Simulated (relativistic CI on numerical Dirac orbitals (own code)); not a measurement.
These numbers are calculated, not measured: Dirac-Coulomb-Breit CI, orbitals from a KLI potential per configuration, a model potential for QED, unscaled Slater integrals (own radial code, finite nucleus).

The strongest absorption lines from the ground level of an ion, among the configurations computed and to levels below about 4480 eV (vacuum wavelength in nm, gf): 0.80294 (0.0026), 0.80560 (0.0027), 1.1326 (1.6), 1.1519 (0.011), 1.1561 (1.8), 1.1872 (0.013), 1.2169 (0.0021), 1.2233 (0.43).

Problem. Which ion is it?
A. Ds88+
B. Ds86+
C. Ts93+
D. Lr79+

Solution. B. Ds86+ has 24 electrons and the ground level 3s²3p⁶3d⁶ ³F4; the strongest line goes to 3s²3p⁵3d⁷ ³F°4. The pattern of lines fixes the number of electrons, and along that sequence the line energies rise steadily with the charge (about as its square where n changes within one kind of shell, about linearly where n is kept but much faster in heavy ions where fine structure, which grows about as Z⁴, sets the gap, and irregularly where shells cross), which fixes Z. Configurations outside the model, such as inner-shell arrays, can give stronger lines. At this charge energies of transitions that change n are usually good to better than 1 %, and those within a shell (Δn = 0) to a few per cent.

LS names give the leading component of a level, which can be under half, so a name can repeat, a term be missing and a line seem to break the LS rules.

Run time: the calculation behind this took 1.9 s of wall time on one thread (processor not recorded).
